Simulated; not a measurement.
The numbers below are computed, except where a source is named.
Q: Successive ionisation energies (eV) of one element, from differences of total energies of ions in their ground configurations, starting at charge 14: 297.38, 321.67, 346.37, 371.44, 396.84, 526.95, 555.60, 584.67, 614.65, 644.52, 673.54. Code: a radial shooting solver on a logarithmic mesh with Libxc functionals. Model: scalar-relativistic Kohn-Sham, SCAN, spin-unpolarised, spherical densities, finite nucleus; meta-GGA in the generalised Kohn-Sham scheme; Fermi nuclear charge, rms radius 5.6951 fm. Which element is it?

A: Francium (Z = 87). The first species listed is Fr14+ in [Xe] 4f14 5d5, the last Fr24+ in [Kr] 4d10 4f14 5s2 5p1.

Run times: 12 timed runs behind this took 0.12 to 3.7 s of wall time each (median 0.14 s), on one thread (processor not recorded).
